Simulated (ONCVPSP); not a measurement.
## Before and after: ONCV potential for polonium

```json
{
 "Element": "polonium",
 "Generator": "ONCVPSP 4.0.1",
 "Type": "optimised norm-conserving Vanderbilt (ONCV)",
 "Functional": "PBE",
 "Relativity": "scalar-relativistic",
 "Frozen core": "[Kr] 4d10 4f14",
 "Valence charge": "24",
 "Reference configuration": "5s2 5p6 5d10 6s2 6p4",
 "Partial waves": "5s+6s: rc 1.45 bohr, ncon 4, nbas 7, qcut 8.4 1/bohr, 2 projectors; 5p+6p: rc 1.15 bohr, ncon 4, nbas 7, qcut 11.7 1/bohr, 2 projectors; 5d: rc 1.15 bohr, ncon 3, nbas 8, qcut 11.6 1/bohr, local",
 "Local potential": "the d channel",
 "Core correction": "polynomial model core, fcfact 0.35"
}
```

All-electron outer shells of the reference configuration (PBE, scalar-relativistic, ld1.x):

```json
{"shell": "4d", "level (eV)": "-458.93", "outermost node (bohr)": "0.18", "outermost maximum (bohr)": "0.38"}
{"shell": "4f", "level (eV)": "-173.13", "outermost node (bohr)": "–", "outermost maximum (bohr)": "0.34"}
{"shell": "5s", "level (eV)": "-171.91", "outermost node (bohr)": "0.43", "outermost maximum (bohr)": "0.76"}
{"shell": "5p", "level (eV)": "-106.19", "outermost node (bohr)": "0.47", "outermost maximum (bohr)": "0.83"}
{"shell": "5d", "level (eV)": "-33.23", "outermost node (bohr)": "0.50", "outermost maximum (bohr)": "0.99"}
{"shell": "6s", "level (eV)": "-16.91", "outermost node (bohr)": "0.96", "outermost maximum (bohr)": "1.79"}
{"shell": "6p", "level (eV)": "-5.62", "outermost node (bohr)": "1.11", "outermost maximum (bohr)": "2.30"}
```

Change: all radii but the core radius scaled by about 0.82 (s 1.18, p 0.94, d 0.94 bohr).

Cutoffs: the cutoffs (Ha) at which the residual kinetic energy of the hardest occupied pseudo-wave falls to 1 and 0.1 mHa per electron; they do not see the model core or the augmentation charge, which bear on the density cutoff. Errors are all-electron minus pseudo energies relative to the spin-unpolarised reference configuration.

Task: Predict the effect on cutoff, ghosts and configuration errors.

Result: The potential gets harder (53 Ha and 61 Ha → 59 Ha and 89 Ha); the lowest positive-energy flag moves from s at 9.9 eV to none; of the 4 tests that both files solve, the error grows in 1 and shrinks in 0 by more than 15 % and 0.3 meV (median size 15.1 → 17.3 meV); neither file shows a bound ghost. A smaller radius makes the pseudo-wave follow the all-electron one further in, where it bends more sharply, so more plane waves are needed.

```tsv
quantity	base	changed
cutoff, loose	53 Ha	59 Ha
cutoff, tight	61 Ha	89 Ha
loose cutoff by channel	s 29 Ha, p 53 Ha, d 41 Ha	s 38 Ha, p 59 Ha, d 41 Ha
bound ghosts	none	none
GHOST(+) flags under 300 eV	s at 9.9 eV	none
error for 5s2 5p6 5d10 6s2 6p3, meV [ΔE 9.21 eV]	-3.7	-3.8
error for 5s2 5p6 5d10 6s2 6p2, meV [ΔE 26.21 eV]	-11	-11
error for 5s2 5p6 5d10 6s2 6p1, meV [ΔE 51.71 eV]	-20	-23
error for 5s2 5p6 5d10 6s2 6p0, meV [ΔE 86.31 eV]	-29	-40
rms error of d²Exc/dni dnj with the model core, mHa	1.77	0.89
```

Timing: two timed runs behind this needed 4.9 s of wall time each, on one thread (processor not recorded).
